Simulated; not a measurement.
A set of 12 reactions (group exchange), with CCSD(T)/CBS values in kJ/mol:

| reaction | ΔE |
| --- | --- |
| `C[Si](N)(O)S` + CH₄ → `C[Si](C)(N)O` + H₂S | 69.3 |
| `C[Se][AlH][Br]` + CH₄ → `[CH3][AlH][Se]C` + HBr | 175.1 |
| `CB1C[SiH2]O1` + SiH₄ → `[SiH3]B1C[SiH2]O1` + CH₄ | 23.8 |
| `C[SiH](Cl)[SeH]` + `C1CO1` → `[SeH]C1CO1` + `C[SiH2]Cl` | 113.4 |
| `FB[SiH]1C[SiH2]1` + CH₄ → `CB[SiH]1C[SiH2]1` + H–F | 96.0 |
| `C[Si](N)(O)S` + CH₄ → `C[Si](C)(N)S` + H₂O | 107.2 |
| `BC(=C=N)OC` + `C=NC=O` → `BC(=O)N=C` + `COC=C=N` | 72.8 |
| `F[SiH2]S[SiH2]Cl` + `C=CCC(C#N)(C#N)C#N` → `C=C[SiH](F)S[SiH2]Cl` + `CC(C#N)(C#N)C#N` | -41.8 |
| `[CH3][AlH][CH](F)S` + `O=C[S][GaH2]` → `[CH3][AlH][S][GaH2]` + `O=CC(F)S` | -112.5 |
| `C[SiH](Cl)[SeH]` + `N=C(O)[SiH3]` → `N=C(O)[SiH2][SeH]` + `C[SiH2]Cl` | 19.8 |
| `C[Se][AlH][Br]` + `N[SiH3]` → `C[Se][SiH2]N` + `[AlH2][Br]` | 52.2 |
| `[NH2][SbH][CH2]S` + CH₃OH → `[NH2][SbH][CH2]O` + CH₃SH | 13.3 |

Program: an electronic-structure code. Geometries: PBE0-D4/def2-TZVP. ΔE: electronic, gas phase. CCSD(T)/CBS is the MP2 limit (def2-TZVPP, def2-QZVPP) plus CCSD(T) − MP2 in def2-TZVPP, frozen cores. This one scheme is used for every species. DFT in def2-TZVPP. B3LYP here is the variant with VWN-RPA as its local correlation; programs differ in this. Elements past krypton have def2 core potentials. For Br, Ga, Sb, Se outer-core shells are correlated without core-valence functions, which leaves a few kJ/mol of doubt a bond. Scalar relativity is left out up to krypton. One conformer a species, not always the lowest. Close contacts that the SMILES don't draw, and that count in the energies: O···B 1.66 Å in `BC(=O)N=C`; S···Al 2.59 Å in `[CH3][AlH][CH](F)S`.

Task: Give the mean, mean absolute and largest difference (level minus CCSD(T)/CBS, kJ/mol) for: PBE-D4, B3LYP-D4, ωB97X-V, ωB97M-V, B2PLYP, PBE, r2SCAN, B3LYP, HF/def2-TZVPP, MP2/def2-TZVPP, SCS-MP2/def2-TZVPP, CCSD/def2-TZVPP, SCS-MP2/def2-QZVPP, CCSD/CBS(def2). (An estimate is asked.)

Result: the program gave:
```tsv
level	mean	mean absolute	largest
PBE-D4	-2.1	7.4	27.9
B3LYP-D4	1.5	4.8	18.7
ωB97X-V	0.0	4.2	19.8
ωB97M-V	-0.4	3.7	7.5
B2PLYP	2.0	4.1	19.9
PBE	-1.7	6.6	26.9
r2SCAN	1.7	4.7	17.4
B3LYP	2.0	6.6	30.6
HF/def2-TZVPP	7.8	15.3	75.8
MP2/def2-TZVPP	0.7	2.8	-7.5
SCS-MP2/def2-TZVPP	1.2	3.6	8.6
CCSD/def2-TZVPP	-0.3	4.4	15.1
SCS-MP2/def2-QZVPP	1.6	3.1	6.3
CCSD/CBS(def2)	0.5	2.3	10.3
```

The largest T1 diagnostic in the set is 0.018, for `BC(=O)N=C` (customary mark 0.02).

CCSD(T)/CBS is a level of theory with its own doubt, and the functionals carry their triple-zeta basis error, so these figures describe this set and don't rank the functionals.

Wall-clock times of runs on species here (2 to 15 atoms): PBE-D4/def2-TZVPP single point (40 runs), 0.2 to 6 s each on 2 to 4 threads, plus one NVIDIA H100 GPU for 4 of the runs; B97M-V/def2-TZVPP single point (32 runs), 0.45 to 13 s each on 2 to 4 threads, plus one NVIDIA H100 GPU for 2 of the runs; MP2/def2-QZVPP single point (30 runs), 3.5 to 40 s each on 2 to 4 threads, plus one NVIDIA H100 GPU for 5 of the runs; PBE0-D4/def2-TZVP vibrational analysis (32 runs), 0.8 s to 3.2 min each on 2 to 4 threads, plus one NVIDIA H100 GPU for 2 of the runs. They ran on various AMD EPYC, Arm Neoverse and Intel Xeon processors (where recorded). Some hosts and some GPUs were shared, so the times are rough. The program was a development build.
